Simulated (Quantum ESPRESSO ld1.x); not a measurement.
Results of a calculation; reference values are marked as such.
Task: Species: Pa V. Configuration: [Rn] 5f1 (the NIST ground configuration). Code: ld1.x of Quantum ESPRESSO 7.5. Model: non-relativistic Kohn-Sham, PBE, spin-unpolarised, spherical densities, point nucleus; relativity is left out, which matters for an element this heavy. Some entries of the table are withheld. Estimate them.

orbital  occ.  eigenvalue (hartree)  <r^2> (bohr^2)
1s          2              -3609.94       0.0003689
2s          2              -625.596        0.005671
2p          6              -605.033        0.004165
3s          2              -157.975         0.03424
3p          6                   (1)         0.03126
3d         10              -129.227         0.02368
4s          2              -40.5498          0.1548
4p          6              -35.9475          0.1556
4d         10              -27.3770          0.1551
4f         14              -15.5329             (2)
5s          2              -9.88830          0.6605
5p          6              -8.12573             (3)
5d         10              -5.05783          0.9094
6s          2              -2.54983           3.064
6p          6              -2.02784           3.712
5f          1              -1.64351           1.899

Result: 
(1) 3p eigenvalue (hartree): -147.951
(2) 4f <r^2> (bohr^2): 0.1481
(3) 5p <r^2> (bohr^2): 0.7230

Run time: the run behind this needed 0.73 s of wall time on one thread (processor not recorded).
